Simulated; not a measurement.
The scandium ion Sc3+, 18 electrons, occupied as [He] 2s2 2p4 3s2 3p6 4p2 (not the ground configuration). Calculated with a radial shooting solver on a logarithmic mesh with Libxc functionals: scalar-relativistic Kohn-Sham, BLYP, spin-polarised, spherical densities, point nucleus; open shells are filled with parallel spins first.

Normalised radial functions P(r) = r R(r), r in bohr:

```
   r/bohr * 2p down, o 3s up (the largest magnitude, 1.77, reaches the edge; | marks zero, & curves that meet)
 0.005195                             * o
  0.00671                             * o
 0.008737                             *  o
  0.01129                             |* o
  0.01458                             |*  o
  0.01898                             |*  o
  0.02452                             | *  o
  0.03168                             |  * o
  0.04092                             |    &
  0.05328                             |    o  *
  0.06883                             |  o       *
  0.08891                             |o             *
   0.1158                          o  |                   *
   0.1495                       o     |                       *
   0.1932                    o        |                          *
   0.2515                    o        |                          *
   0.3249                       o     |                       *
   0.4197                             |o                *
   0.5465                             |         o*
    0.706                             |    *          o
    0.912                             | *              o
    1.188                             *            o
    1.534                             *       o
    1.982                             *  o
     2.58                             *o
    3.333                             &
    4.305                             &
    5.606                             &
    7.242                             &
```

2p down: eigenvalue -507.31 eV, 0 radial nodes, <r> = 0.295 bohr, 90 % of the charge inside 0.483 bohr. 3s up: eigenvalue -114.40 eV, 2 radial nodes at r = 0.0953, 0.405 bohr, <r> = 0.954 bohr, 90 % of the charge inside 1.41 bohr.

The calculation behind this took 0.14 s on one thread (processor not recorded).
